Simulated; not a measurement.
Computed with B3LYP-D3(BJ)/def2-TZVP. In this run the bonds changed from the drawn structure N[Si]1=C[SiH2]1. No frequencies were computed at this level; a stability line speaks of the orbitals, not of the geometry.

Input:
```yaml
crystal:
  periodic: [false, false, false]
  atoms:
    - { symbol: N, position_ang: [1.536439, 0.918334, -0.779867] }
    - { symbol: Si, position_ang: [0.471501, 1.204671, 0.530256] }
    - { symbol: C, position_ang: [-1.001001, 0.451473, 0.139578] }
    - { symbol: Si, position_ang: [-1.047073, -1.158621, 0.685738] }
    - { symbol: H, position_ang: [1.029109, 1.024553, -1.656517] }
    - { symbol: H, position_ang: [1.834549, -0.05623, -0.764177] }
    - { symbol: H, position_ang: [-1.819816, 0.942832, -0.363652] }
    - { symbol: H, position_ang: [-0.027904, -2.03087, 0.04725] }
    - { symbol: H, position_ang: [-0.975804, -1.296143, 2.161391] }
basis:
  gaussian: { orbitals: def2-tzvp }
hamiltonian:
  xc: b3lyp
  dispersion: d3bj
relax:
  max_steps: 150
```

Output:

```
[...]
mean field evaluation 1: about -18341.0497 eV, gradient 9.6e1 eV
mean field evaluation 2: about -18245.0879 eV, gradient 1.8e2 eV
mean field evaluation 4: about -18348.0666 eV, gradient 5.2e1 eV
mean field evaluation 8: about -18361.3254 eV, gradient 5.2e0 eV
mean field evaluation 16: about -18361.4768 eV, gradient 4.2e-2 eV
mean field evaluation 32: about -18361.1041 eV, gradient 2.3e-5 eV
mean field -18361.47683243 eV, -674.7718277357 hartree, gradient 5.8e-5 eV, S^2 0.000000; 1 other end points of the search recorded, 0 dependent functions left out
reference -18361.47708516 eV, -674.7718370235 hartree; 23, 23 occupied and 143, 143 virtual orbitals, 1077 factors
relax step   1: F+E_penalty+E_count = -18361.92559676 eV  Δ(F+E_penalty+E_count) = +0.000e0 eV  max|allowed force component| = 3.147e0 eV/Å  Δτ_max = 0.0000 Å  (83 SCF iters, accepted)
these checks for a lower state are left out or cut short: starts, cluster_reference, orbital_swaps, neighbouring_geometries, increment
1077 factors; their error is unknown
mean field -18362.39207819 eV, -674.8054623972 hartree, gradient 4.3e-5 eV, S^2 0.000000; 1 other end points of the search recorded, 0 dependent functions left out
reference -18362.39233641 eV, -674.8054718865 hartree; 23, 23 occupied and 143, 143 virtual orbitals, 1077 factors
relax step   2: F+E_penalty+E_count = -18362.84198221 eV  Δ(F+E_penalty+E_count) = -9.164e-1 eV  max|allowed force component| = 2.102e0 eV/Å  Δτ_max = 0.1972 Å  (57 SCF iters, accepted)
these checks for a lower state are left out or cut short: starts, cluster_reference, orbital_swaps, neighbouring_geometries, increment
1077 factors; their error is unknown
mean field -18363.02038508 eV, -674.8285522494 hartree, gradient 2.0e-5 eV, S^2 0.000000; 0 other end points of the search recorded, 0 dependent functions left out
reference -18363.02064644 eV, -674.8285618541 hartree; 23, 23 occupied and 143, 143 virtual orbitals, 1077 factors
relax step   3: F+E_penalty+E_count = -18363.46917335 eV  Δ(F+E_penalty+E_count) = -6.272e-1 eV  max|allowed force component| = 1.626e0 eV/Å  Δτ_max = 0.1958 Å  (35 SCF iters, accepted)
these checks for a lower state are left out or cut short: starts, cluster_reference, orbital_swaps, neighbouring_geometries, increment
1077 factors; their error is unknown
mean field -18363.45578826 eV, -674.8445530213 hartree, gradient 9.3e-6 eV, S^2 0.000000; 0 other end points of the search recorded, 0 dependent functions left out
reference -18363.45605237 eV, -674.8445627271 hartree; 23, 23 occupied and 143, 143 virtual orbitals, 1077 factors
relax step   4: F+E_penalty+E_count = -18363.90229055 eV  Δ(F+E_penalty+E_count) = -4.331e-1 eV  max|allowed force component| = 1.187e0 eV/Å  Δτ_max = 0.1949 Å  (33 SCF iters, accepted)
these checks for a lower state are left out or cut short: starts, cluster_reference, orbital_swaps, neighbouring_geometries, increment
1077 factors; their error is unknown
mean field evaluation 64: about -18363.8050 eV, gradient 4.2e-3 eV
mean field -18363.80503735 eV, -674.8573876885 hartree, gradient 4.5e-5 eV, S^2 0.000000; 0 other end points of the search recorded, 0 dependent functions left out
reference -18363.80530359 eV, -674.8573974728 hartree; 23, 23 occupied and 143, 143 virtual orbitals, 1077 factors
relax step   5: F+E_penalty+E_count = -18364.25062903 eV  Δ(F+E_penalty+E_count) = -3.483e-1 eV  max|allowed force component| = 7.920e-1 eV/Å  Δτ_max = 0.1949 Å  (33 SCF iters, accepted)
these checks for a lower state are left out or cut short: starts, cluster_reference, orbital_swaps, neighbouring_geometries, increment
1077 factors; their error is unknown
mean field -18364.01208315 eV, -674.8649964813 hartree, gradient 4.4e-5 eV, S^2 0.000000; 0 other end points of the search recorded, 0 dependent functions left out
reference -18364.01235038 eV, -674.8650063019 hartree; 23, 23 occupied and 143, 143 virtual orbitals, 1077 factors
relax step   6: F+E_penalty+E_count = -18364.45843497 eV  Δ(F+E_penalty+E_count) = -2.078e-1 eV  max|allowed force component| = 6.608e-1 eV/Å  Δτ_max = 0.1950 Å  (33 SCF iters, accepted)
these checks for a lower state are left out or cut short: starts, cluster_reference, orbital_swaps, neighbouring_geometries, increment
1077 factors; their error is unknown
mean field -18364.16535467 eV, -674.8706291058 hartree, gradient 2.1e-5 eV, S^2 0.000000; 0 other end points of the search recorded, 0 dependent functions left out
reference -18364.16562048 eV, -674.8706388740 hartree; 23, 23 occupied and 143, 143 virtual orbitals, 1077 factors
relax step   7: F+E_penalty+E_count = -18364.61311689 eV  Δ(F+E_penalty+E_count) = -1.547e-1 eV  max|allowed force component| = 1.061e0 eV/Å  Δτ_max = 0.1937 Å  (38 SCF iters, accepted)
these checks for a lower state are left out or cut short: starts, cluster_reference, orbital_swaps, neighbouring_geometries, increment
1077 factors; their error is unknown
mean field -18364.32576587 eV, -674.8765241087 hartree, gradient 2.1e-5 eV, S^2 0.000000; 0 other end points of the search recorded, 0 dependent functions left out
reference -18364.32603200 eV, -674.8765338886 hartree; 23, 23 occupied and 143, 143 virtual orbitals, 1077 factors
relax step   8: F+E_penalty+E_count = -18364.77514073 eV  Δ(F+E_penalty+E_count) = -1.620e-1 eV  max|allowed force component| = 1.228e0 eV/Å  Δτ_max = 0.1953 Å  (38 SCF iters, accepted)
these checks for a lower state are left out or cut short: starts, cluster_reference, orbital_swaps, neighbouring_geometries, increment
1077 factors; their error is unknown
mean field evaluation 96: about -18364.4996 eV, gradient 2.2e-5 eV
mean field -18364.49964503 eV, -674.8829140498 hartree, gradient 2.2e-5 eV, S^2 0.000000; 0 other end points of the search recorded, 0 dependent functions left out
reference -18364.49991113 eV, -674.8829238288 hartree; 23, 23 occupied and 143, 143 virtual orbitals, 1077 factors
relax step   9: F+E_penalty+E_count = -18364.95075355 eV  Δ(F+E_penalty+E_count) = -1.756e-1 eV  max|allowed force component| = 1.356e0 eV/Å  Δτ_max = 0.1945 Å  (37 SCF iters, accepted)
these checks for a lower state are left out or cut short: starts, cluster_reference, orbital_swaps, neighbouring_geometries, increment
1077 factors; their error is unknown
mean field -18364.71597841 eV, -674.8908641548 hartree, gradient 2.1e-5 eV, S^2 0.000000; 0 other end points of the search recorded, 0 dependent functions left out
reference -18364.71624186 eV, -674.8908738367 hartree; 23, 23 occupied and 143, 143 virtual orbitals, 1077 factors
relax step  10: F+E_penalty+E_count = -18365.17433451 eV  Δ(F+E_penalty+E_count) = -2.236e-1 eV  max|allowed force component| = 1.115e0 eV/Å  Δτ_max = 0.1990 Å  (37 SCF iters, accepted)
these checks for a lower state are left out or cut short: starts, cluster_reference, orbital_swaps, neighbouring_geometries, increment
1077 factors; their error is unknown
mean field -18364.82499963 eV, -674.8948706109 hartree, gradient 8.4e-6 eV, S^2 0.000000; 0 other end points of the search recorded, 0 dependent functions left out
reference -18364.82526284 eV, -674.8948802837 hartree; 23, 23 occupied and 143, 143 virtual orbitals, 1077 factors
relax step  11: F+E_penalty+E_count = -18365.28144742 eV  Δ(F+E_penalty+E_count) = -1.071e-1 eV  max|allowed force component| = 1.049e0 eV/Å  Δτ_max = 0.2000 Å  (33 SCF iters, accepted)
these checks for a lower state are left out or cut short: starts, cluster_reference, orbital_swaps, neighbouring_geometries, increment
1077 factors; their error is unknown
mean field -18364.88881546 eV, -674.8972157996 hartree, gradient 2.6e-5 eV, S^2 0.000000; 0 other end points of the search recorded, 0 dependent functions left out
reference -18364.88907813 eV, -674.8972254525 hartree; 23, 23 occupied and 143, 143 virtual orbitals, 1077 factors
relax step  12: F+E_penalty+E_count = -18365.34408786 eV  Δ(F+E_penalty+E_count) = -6.264e-2 eV  max|allowed force component| = 1.719e0 eV/Å  Δτ_max = 0.1948 Å  (32 SCF iters, accepted)
these checks for a lower state are left out or cut short: starts, cluster_reference, orbital_swaps, neighbouring_geometries, increment
1077 factors; their error is unknown
mean field -18364.92266894 eV, -674.8984598918 hartree, gradient 2.3e-5 eV, S^2 0.000000; 0 other end points of the search recorded, 0 dependent functions left out
reference -18364.92293288 eV, -674.8984695916 hartree; 23, 23 occupied and 143, 143 virtual orbitals, 1077 factors
relax step  13: F+E_penalty+E_count = -18365.36735312 eV  Δ(F+E_penalty+E_count) = -2.327e-2 eV  max|allowed force component| = 6.713e-1 eV/Å  Δτ_max = 0.2000 Å  (32 SCF iters, accepted)
these checks for a lower state are left out or cut short: starts, cluster_reference, orbital_swaps, neighbouring_geometries, increment
1077 factors; their error is unknown
mean field evaluation 128: about -18364.9143 eV, gradient 2.1e-1 eV
mean field -18364.96472557 eV, -674.9000054446 hartree, gradient 1.2e-5 eV, S^2 0.000000; 0 other end points of the search recorded, 0 dependent functions left out
reference -18364.96498971 eV, -674.9000151516 hartree; 23, 23 occupied and 143, 143 virtual orbitals, 1077 factors
relax step  14: F+E_penalty+E_count = -18365.41239398 eV  Δ(F+E_penalty+E_count) = -4.504e-2 eV  max|allowed force component| = 6.101e-1 eV/Å  Δτ_max = 0.1437 Å  (32 SCF iters, accepted)
these checks for a lower state are left out or cut short: starts, cluster_reference, orbital_swaps, neighbouring_geometries, increment
1077 factors; their error is unknown
mean field -18364.98956899 eV, -674.9009184232 hartree, gradient 2.5e-5 eV, S^2 0.000000; 0 other end points of the search recorded, 0 dependent functions left out
reference -18364.98983301 eV, -674.9009281261 hartree; 23, 23 occupied and 143, 143 virtual orbitals, 1077 factors
relax step  15: F+E_penalty+E_count = -18365.43478212 eV  Δ(F+E_penalty+E_count) = -2.239e-2 eV  max|allowed force component| = 1.286e-1 eV/Å  Δτ_max = 0.0825 Å  (32 SCF iters, accepted)
these checks for a lower state are left out or cut short: starts, cluster_reference, orbital_swaps, neighbouring_geometries, increment
1077 factors; their error is unknown
mean field -18364.98666370 eV, -674.9008116560 hartree, gradient 1.4e-5 eV, S^2 0.000000; 0 other end points of the search recorded, 0 dependent functions left out
reference -18364.98692861 eV, -674.9008213911 hartree; 23, 23 occupied and 143, 143 virtual orbitals, 1077 factors
relax step  16: F+E_penalty+E_count = -18365.43284384 eV  Δ(F+E_penalty+E_count) = +1.938e-3 eV  max|allowed force component| = 1.115e-1 eV/Å  Δτ_max = 0.0756 Å  (32 SCF iters, rejected (line search))
these checks for a lower state are left out or cut short: starts, cluster_reference, orbital_swaps, neighbouring_geometries, increment
1077 factors; their error is unknown
mean field -18364.99206401 eV, -674.9010101136 hartree, gradient 1.8e-5 eV, S^2 0.000000; 0 other end points of the search recorded, 0 dependent functions left out
reference -18364.99232839 eV, -674.9010198294 hartree; 23, 23 occupied and 143, 143 virtual orbitals, 1077 factors
relax step  17: F+E_penalty+E_count = -18365.43755655 eV  Δ(F+E_penalty+E_count) = -2.774e-3 eV  max|allowed force component| = 2.129e-2 eV/Å  Δτ_max = 0.0362 Å  (33 SCF iters, accepted)
these checks for a lower state are left out or cut short: starts, cluster_reference, orbital_swaps, neighbouring_geometries, increment
1077 factors; their error is unknown
mean field evaluation 160: about -18364.9922 eV, gradient 1.7e-5 eV
mean field -18364.99215490 eV, -674.9010134537 hartree, gradient 1.7e-5 eV, S^2 0.000000; 0 other end points of the search recorded, 0 dependent functions left out
reference -18364.99241939 eV, -674.9010231735 hartree; 23, 23 occupied and 143, 143 virtual orbitals, 1077 factors
relax step  18: F+E_penalty+E_count = -18365.43766519 eV  Δ(F+E_penalty+E_count) = -1.086e-4 eV  max|allowed force component| = 1.870e-2 eV/Å  Δτ_max = 0.0088 Å  (33 SCF iters, accepted)
these checks for a lower state are left out or cut short: starts, cluster_reference, orbital_swaps, neighbouring_geometries, increment
1077 factors; their error is unknown
mean field -18364.99232552 eV, -674.9010197240 hartree, gradient 1.7e-5 eV, S^2 0.000000; 0 other end points of the search recorded, 0 dependent functions left out
reference -18364.99259012 eV, -674.9010294477 hartree; 23, 23 occupied and 143, 143 virtual orbitals, 1077 factors
relax step  19: F+E_penalty+E_count = -18365.43770170 eV  Δ(F+E_penalty+E_count) = -3.651e-5 eV  max|allowed force component| = 7.321e-3 eV/Å  Δτ_max = 0.0073 Å  (33 SCF iters, accepted)
1077 factors; their error is unknown
mean field -18364.99232552 eV, -674.9010197239 hartree, gradient 4.4e-5 eV, S^2 0.000000; 1 other end points of the search recorded, 0 dependent functions left out
reference -18364.99259012 eV, -674.9010294477 hartree; 23, 23 occupied and 143, 143 virtual orbitals, 1077 factors
Total energy: -18365.43796630 eV, -674.9173967204 hartree
Atom 0 at     1.460954     0.676365    -0.951005 Å, force    -0.006765    -0.000360     0.003118 eV/Å
Atom 1 at     0.534275     1.684916     0.091549 Å, force     0.007321     0.002423    -0.003649 eV/Å
Atom 2 at    -0.957393     0.602292     0.389647 Å, force    -0.005142     0.006721     0.000147 eV/Å
Atom 3 at    -0.930237    -1.081005     0.697662 Å, force    -0.001100    -0.006605     0.000770 eV/Å
Atom 4 at     1.159793    -0.189421    -1.376502 Å, force    -0.003020    -0.001728    -0.000277 eV/Å
Atom 5 at     2.386098     0.944157    -1.249370 Å, force     0.006249     0.003830    -0.000202 eV/Å
Atom 6 at    -1.880881     1.117722     0.646384 Å, force     0.001084    -0.004751     0.000065 eV/Å
Atom 7 at     0.289607    -1.889023     0.517676 Å, force     0.001123    -0.001968     0.000639 eV/Å
Atom 8 at    -2.062216    -1.866005     1.233959 Å, force     0.000250     0.002438    -0.000612 eV/Å
Dipole moment:     0.003975    -0.504767    -0.136120 e Å
```

Cost: around 60 core-seconds (rough).
